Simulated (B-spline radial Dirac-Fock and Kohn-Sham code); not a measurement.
The Fl atom: differential elastic cross section for electrons at 112 eV

Model: relativistic (Dirac) partial waves in the static field of the Dirac-Fock atom with Furness-McCarthy exchange, without polarisation or absorption potentials. Program: a radial B-spline solver. Below a few hundred eV the neglected polarisation potential matters, most of all at small angles.

```
θ (°)  dσ/dΩ (a₀²/sr)  Sherman function
    0            95.1             0.000
   10            59.2             0.014
   20            26.2             0.061
   30            8.64             0.159
   40           0.805             0.550
   50           0.477            -0.748
   60            1.33            -0.458
   70           0.656            -0.621
   80           0.120            -0.424
   90           0.370             0.510
  100           0.277             0.657
  110          0.0950             0.004
  120           0.951            -0.158
  130            1.85            -0.073
  140            1.02            -0.031
  150          0.0135             0.045
  160            2.41            -0.024
  170            7.76            -0.010
  180            10.7             0.000
```

Task: What integrated cross sections go with this distribution?

Result: The total elastic cross section is 37.1 a₀², the first transport cross section 14.0 a₀² and the second, weighted with (3/2) sin²θ, 11.4 a₀². The mean deflection is ⟨1 − cos θ⟩ = 0.377, and 17 % of the collisions scatter beyond 90°.

On this grid of angles the cross section has minima near 50°, 80°, 110°, 150°, from interference among the few low partial waves with large phase shifts.

Phase shifts modulo π (rad) for κ = −1 to −5: 1.367, -1.564, -1.339, 1.401, -0.723.

Values without a named source are computed, but for edge energies of neutral atoms, which are taken from tables.
